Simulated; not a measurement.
Caution: the test for a lower spin-unrestricted solution did not finish.

Cartesian coordinates (Å):
```xyz
53

Ge    -3.3821    -2.1215     0.2147
Ge    -1.4239    -1.4214     1.4512
Ge    -2.1814    -0.2674     3.4389
Ge    -0.2317    -3.4033     2.1552
Ge     0.0195     0.0008    -0.0035
Ge    -1.4423     1.3942    -1.4662
Ge    -2.1923     0.2064    -3.4361
Ge    -3.3927     2.0902    -0.2156
Ge    -0.2776     3.3873    -2.1843
Ge     1.4796    -1.4601    -1.3996
Ge     0.3044    -3.4286    -2.1750
Ge     3.4300    -2.2349    -0.1945
Ge     2.1844    -0.2342    -3.3622
Ge     1.4476     1.4830     1.4058
Ge     0.2312     3.4181     2.2026
Ge     2.1855     0.2550     3.3555
Ge     3.3650     2.3316     0.1955
H     -3.5198    -3.6122     0.0582
H     -3.4166    -1.5864    -1.1981
H     -4.6821    -1.6692     0.8244
H     -1.6562     1.1420     3.5663
H     -3.6795    -0.1334     3.5077
H     -1.7890    -0.9500     4.7220
H      0.9833    -3.1204     2.9987
H      0.2707    -4.2527     1.0160
H     -1.0701    -4.3370     2.9864
H     -1.6418    -1.1951    -3.5459
H     -1.8162     0.8772    -4.7303
H     -3.6880     0.0447    -3.4971
H     -3.5211     3.5807    -0.0485
H     -4.6999     1.6485    -0.8176
H     -3.4180     1.5457     1.1941
H      0.1827     4.2635    -1.0473
H      0.9576     3.1208    -3.0041
H     -1.1216     4.2903    -3.0432
H      0.9648    -4.7192    -1.7677
H      0.1769    -3.5139    -3.6720
H     -1.1101    -3.5383    -1.6576
H      4.2284    -1.1598     0.4953
H      4.4226    -2.9396    -1.0800
H      3.1005    -3.2280     0.8878
H      3.0136     0.9914    -3.0845
H      3.0012    -1.0442    -4.3331
H      1.0188     0.2673    -4.1792
H      0.8647     4.7248     1.8045
H     -1.1870     3.5050     1.6924
H      0.1104     3.4853     3.7011
H      3.0330     1.0600     4.3034
H      2.9944    -0.9804     3.0610
H      1.0306    -0.2310     4.1959
H      4.3214     3.0878     1.0785
H      4.2139     1.2919    -0.4867
H      2.9914     3.3024    -0.8926
```
Charge 0, spin multiplicity 1.

Task: Predict the LUMO, dipole moment and HOMO from CAM-B3LYP-D3(BJ)/def2-SVP // GFN2-xTB run with an electronic-structure code.

Result: 
```json
{
  "LUMO": "-0.71 eV",
  "dipole_moment": "0.07 D",
  "HOMO": "-8.43 eV"
}
```
